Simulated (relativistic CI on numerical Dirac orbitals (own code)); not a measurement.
Slater and spin-orbit integrals, U4+

Calculated at this level of theory: Dirac-Coulomb-Breit CI, KLI orbitals optimised for each configuration, model QED (radiative potential, 1s self-energy scaled to tabulated hydrogen-like ionisation energies), valence Slater integrals scaled by 0.85, P86 correlation energy added to each configuration (own radial code, finite nucleus).

Slater integrals F^k, G^k are unscaled and averaged over j, outside the closed core [Xe] 4f14 5d10 6s2; ζ comes from projecting the Hamiltonian with its Breit term on Σ l·s of the shell.

- 5f2 6p6: F^2(5f,5f) = 74199, F^4(5f,5f) = 48355, F^6(5f,5f) = 35433, ζ(5f) = 1841.6 cm⁻¹; <r>(5f) = 1.343, <r^2>(5f) = 2.146 (bohr units).
- 5f 6p6 6d: ζ(5f) = 2021.2, F^2(5f,6d) = 38307, F^4(5f,6d) = 21455, G^1(5f,6d) = 21907, G^3(5f,6d) = 17263, G^5(5f,6d) = 13286, ζ(6d) = 2655.4 cm⁻¹; <r>(5f) = 1.3, <r^2>(5f) = 2, <r>(6d) = 2.305, <r^2>(6d) = 5.96 (bohr units).
- 5f 6p6 7s: ζ(5f) = 2030.9, G^3(5f,7s) = 6150.7 cm⁻¹; <r>(5f) = 1.291, <r^2>(5f) = 1.97, <r>(7s) = 3.035, <r^2>(7s) = 10.19 (bohr units).

In this model ζ of a weakly bound d, f or g electron outside closed shells comes out too small, for d by up to a factor of two or three and at times with the wrong sign; that of an outer p electron is too small as well.

Averages of the first 10 configurations, taken without configuration mixing, which lowers the lowest level and can move excited configurations by several eV; other configurations of the list can lie among them:

```
Configuration  Parity  States  Average energy above the lowest level (eV)
      5f2 6p6    even      91                                         1.8
    5f 6p6 6d     odd     140                                         8.8
    5f 6p6 7s     odd      28                                        12.5
   5f2 6p5 6d     odd    5460                                        28.8
    5f 6p6 7p    even      84                                        19.5
    5f 6p6 5g     odd     252                                        34.2
      5f3 6p5    even    2184                                        23.0
    5f 6p6 7d     odd     140                                        27.6
    5f 6p6 8s     odd      28                                        28.0
    5f 6p6 6f    even     196                                        28.0
```

Run time: the run behind this needed 4.9 s of wall time on one thread of Arm Neoverse N1. The host was shared with other jobs.
